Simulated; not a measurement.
Reactions of C$_{2}$H$_{5}$NOS, SMILES `N=C(S)CO`.

Calculated with an electronic-structure code (gas phase, PBE0-D4/def2-TZVP geometries, no zero-point term in ΔE). CCSD(T)/CBS is the MP2 limit (def2-TZVPP, def2-QZVPP) plus CCSD(T) − MP2 in def2-TZVPP, frozen cores. This one scheme is used for every species, atoms too. DFT in def2-TZVPP. No spin–orbit coupling; open shells (•) take unrestricted orbitals. Spin–orbit coupling would lower the free atoms: a little for C, O, S. One conformer a species, not always the lowest.

| reaction | MP2/CBS(def2) (kJ/mol) | r2SCAN-D4 (kJ/mol) | B2PLYP (kJ/mol) |
| --- | --- | --- | --- |
| `N=C(S)CO` → `N=CSCO` | 16 | 14 | 15 |
| `N=C(S)CO` + H₂ → `N=CS` + CH₃OH | -20 | -21 | -34 |
| `N=C(S)CO` + H₂ → `CC(=N)S` + H₂O | -113 | -100 | -108 |
| `N=C(S)CO` + `[SiH3]S` → `OCS[SiH3]` + `N=CS` | 33 | 32 | 32 |
| `N=C(S)CO` + H–F → `N=C(F)S` + CH₃OH | 59 | 32 | 34 |
| `N=C(S)CO` → 2 C• + 5 H• + N• + O• + S• | 3854 | 3783 | 3729 |
| `N=C(S)CO` → `[CH2]` (triplet) + `N=C(O)S` | 402 | 363 | 378 |
| `N=C(S)CO` + H₂O → `N=C(O)CO` + H₂S | 3 | -12 | -14 |
| `N=C(S)CO` + H₂ → `N=CCO` + H₂S | -40 | -39 | -52 |
| `N=C(S)CO` + `CBN` → `CBNCO` + `N=CS` | 31 | 30 | 24 |

Give the CCSD(T)/CBS values in the same order. (Best estimate.)

The program gave: 16, -26, -111, 33, 51, 3769, 393, -6, -50, 27 kJ/mol.

Largest T1 diagnostic: 0.014, for `N=C(O)S`.

Wall times of runs on species here (2 to 13 atoms): PBE0-D4/def2-TZVPP single point (18 runs), 0.05 to 4.3 s each; PBE0-D4/def2-TZVP vibrational analysis (14 runs), 0.15 s to 3 min each. They ran on 2 to 4 threads of various AMD EPYC and Arm Neoverse processors (where recorded). Some hosts were shared with other jobs. The program was a development build.
